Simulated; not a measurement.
Starting geometry of a relaxation: Zn(Me)(OH), multiplicity 1.

```xyz
7

Zn     0.0381    -0.4908     0.5947
C     -0.1455     1.0905    -0.6036
H     -0.8254     1.8286    -0.2350
H     -0.4876     0.7845    -1.5825
H      0.7940     1.6220    -0.7353
O      0.3133    -2.1397     0.8769
H      0.3132    -2.6951     1.6847
```
Charge 0, spin multiplicity 1.

Level of theory: B3LYP (VWN5)/def2-TZVP, unrestricted.

After 8 energy evaluations the energy has fallen by 7.49 kcal/mol and the intended bonds are there, in a shape that is linear. The end point (C1): very flat minimum (lowest mode 6i cm⁻¹; its symmetry is not resolved).

Final distances Zn1–C2 1.936 Å, Zn1–O6 1.792 Å; angles at Zn1 176°.

No other multiplicity that converged ends lower. At the end point <S²> = 0.00. Bonds are judged by distance (1.2 times the sum of covalent radii, 1.32 for bridging hydrogen, 1.5 where pieces are held stiffly; atoms across a flat four-ring of two O, N, S or halogen bridges, and doubly bridged s-block atoms, are not joined).
